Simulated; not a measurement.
Consider the ligand exchange at a Ga–C bond: `C=N[CH2][GaH][OH]` + CH₃OH → `C[O][GaH][OH]` + `C=NC`.

Computed with an electronic-structure code on PBE0-D4/def2-TZVP structures; ΔE is electronic, products minus reactants. CBS: MP2 limit from def2 TZ/QZ plus the TZ coupled-cluster correction, frozen cores. This one scheme is used for every species. DFT in def2-TZVPP. For Ga outer-core shells are correlated without core-valence functions, which leaves a few kJ/mol of doubt a bond. Scalar relativity is left out up to krypton. One conformer a species, not always the lowest.

`C=N[CH2][GaH][OH]`:

```xyz
11

C    -0.313   -1.553   -1.112
N     0.442   -0.961   -0.295
C    -0.123   -0.379    0.884
Ga    0.079    1.598    0.760
O     1.022    2.167   -0.646
H    -1.393   -1.676   -0.951
H     0.111   -1.971   -2.024
H     0.468   -0.681    1.756
H    -1.171   -0.665    1.070
H    -0.473    2.699    1.713
H     1.351    1.421   -1.155
```

CH₃OH:

Cartesian coordinates in Å:
```
C -0.030 0.269 0.231
O 0.140 -0.349 -1.023
H 0.003 1.346 0.064
H 0.768 0.009 0.938
H -0.997 0.026 0.690
H 0.116 -1.300 -0.900
```

`C[O][GaH][OH]`:

Cartesian coordinates in Å:
```
C 1.318 -0.724 -0.234
O 0.936 0.504 0.340
Ga -0.749 1.037 0.444
O -1.890 -0.148 -0.253
H 1.993 -0.542 -1.078
H 0.467 -1.312 -0.597
H 1.858 -1.324 0.507
H -1.122 2.395 1.081
H -2.811 0.113 -0.210
```

`C=NC`:

Z-matrix (Å, degrees):
```
C
N 1 1.439
H 1 1.093 2 109.0
H 1 1.093 2 109.1 3 116.1
H 1 1.100 2 113.7 3 -121.9
C 2 1.257 1 117.9 3 121.5
H 6 1.090 2 119.4 1 -179.9
H 6 1.100 2 123.2 1 0.1
```

```csv
level,ΔE (kcal/mol)
PBE0-D4,-15.2
SCS-MP2/def2-TZVPP,-18.7
HF/def2-QZVPP,-21.5
MP2/def2-QZVPP,-17.0
```

(1) What does CCSD(T)/CBS give? (Best estimate.)

Largest T1 diagnostic among the species: 0.015.

Results:

(1) The calculation gave: -16.4 kcal/mol. The listed levels differ from it by 1.2, -2.3, -5.1, -0.6 kcal/mol.

The D4 term adds +0.8 kcal/mol with B3LYP and +0.5 kcal/mol with PBE0; it sums over pairs of atoms, weighted by their polarisabilities, and B3LYP, whose exchange is more repulsive, gets the larger term. In def2-TZVPP, CCSD(T) changes the Hartree–Fock value by +3.6 kcal/mol (the triples alone add +0.4 kcal/mol) and MP2 changes it by +3.6 kcal/mol.

B3LYP here is the variant with VWN-RPA as its local correlation; programs differ in this.

CCSD(T)/CBS has its own doubt, a few kJ/mol and more with outer-core shells, so smaller differences from it don't rank the levels.

Wall times of runs on species here (6 to 11 atoms): PBE0-D4/def2-TZVPP single point (4 runs), 1.2 to 3.7 s each on 2 to 4 threads; MP2/def2-QZVPP single point (2 runs), 12 to 36 s each on 2 to 4 threads; PBE0-D4/def2-TZVP relaxation (4 runs), 6 to 65 s each on 2 to 4 threads, plus one NVIDIA H100 GPU for one of the runs; PBE0-D4/def2-TZVP vibrational analysis (3 runs), 29 s to 2.4 min each on 2 threads, plus one NVIDIA H100 GPU for one of the runs. They ran on AMD EPYC 7R13 or Arm Neoverse V1 (where recorded). Some hosts and some GPUs were shared, so the times are rough. The program was a development build.
